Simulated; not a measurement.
`B[CH]([SiH3])[ZnH]` and `BC([SiH3])Cl` differ in one atom or group.

PBE0-D4/def2-TZVP geometries, multiplicity 1.

Scalar relativity is left out up to krypton.

```csv
property,`B[CH]([SiH3])[ZnH]`
LUMO energy (ωB97M-V/def2-TZVPP) / eV,0.01
HOMO–LUMO gap (ωB97M-V/def2-TZVPP) / eV,10.11
HOMO–LUMO gap (PBE/def2-TZVPP) / eV,4.37
HOMO energy (B3LYP/def2-TZVPP) / eV,-7.76
HOMO energy (PBE/def2-TZVPP) / eV,-6.88
LUMO energy (B3LYP/def2-TZVPP) / eV,-1.87
```

(1) Give the same properties after the change, and the shifts. (Estimate.)

## Answers

(1) The calculation gave: 
```json
{"property": "LUMO energy (ωB97M-V/def2-TZVPP) / eV", "`BC([SiH3])Cl`": "0.12", "shift": "0.11"}
{"property": "HOMO–LUMO gap (ωB97M-V/def2-TZVPP) / eV", "`BC([SiH3])Cl`": "10.39", "shift": "0.28"}
{"property": "HOMO–LUMO gap (PBE/def2-TZVPP) / eV", "`BC([SiH3])Cl`": "3.98", "shift": "-0.39"}
{"property": "HOMO energy (B3LYP/def2-TZVPP) / eV", "`BC([SiH3])Cl`": "-7.80", "shift": "-0.04"}
{"property": "HOMO energy (PBE/def2-TZVPP) / eV", "`BC([SiH3])Cl`": "-6.75", "shift": "0.13"}
{"property": "LUMO energy (B3LYP/def2-TZVPP) / eV", "`BC([SiH3])Cl`": "-2.01", "shift": "-0.14"}
```

With PBE0 the HOMO falls by 0.07 eV and the LUMO falls by 0.14 eV, so the gap narrows by about 0.07 eV. PBE moves the HOMO by 0.13 eV and ωB97M-V by -0.18 eV.

B3LYP here is the variant with VWN-RPA as its local correlation; programs differ in this.

Positive LUMOs are unbound, so they and the gaps depend on the basis.

Wall times of runs on species here (10 to 11 atoms): PBE0-D4/def2-TZVPP single point (2 runs), 3.4 to 7.5 s each on 2 to 4 threads; B97M-V/def2-TZVPP single point, 19 s on 2 threads; PBE0-D4/def2-TZVP relaxation (2 runs), 39 to 69 s each on 2 to 4 threads; PBE0-D4/def2-TZVP vibrational analysis, 4.4 min on 2 threads. They ran on Arm Neoverse V2 or Intel Xeon Platinum 8259CL. The hosts were shared, and the program was a development build.
